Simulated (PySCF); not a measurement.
CH₈FNSi₂, SMILES N[SiH2]C[SiH2]F.

Coordinates come from a PBE0-D3(BJ)/def2-SVP optimisation. The structure was generated by enumeration, and PubChem lists no compound with its InChIKey, so it may never have been made. One conformer was computed; it need not be the lowest.

Vertical ionisation energy (IE) and electron affinity (EA) in eV. Rows of orbital energies are one-electron estimates. Where ΔSCF, EOM or ADC give a negative EA the extra electron is unbound and the value depends on the basis.

```
level                                         IE     EA
-----------------------------------------  -----  -----
−ε(HOMO), −ε(LUMO), HF/def2-TZVP (PySCF)   11.04  -3.02
−ε(HOMO), −ε(LUMO), PBE/def2-TZVP (PySCF)      ?      ?
```

Q: Complete the blanks. (An estimate is asked for; the answer gives what the named calculation found.)

A: 
- −ε(HOMO), −ε(LUMO), PBE/def2-TZVP (PySCF), IE: 6.14
- −ε(HOMO), −ε(LUMO), PBE/def2-TZVP (PySCF), EA: 0.84
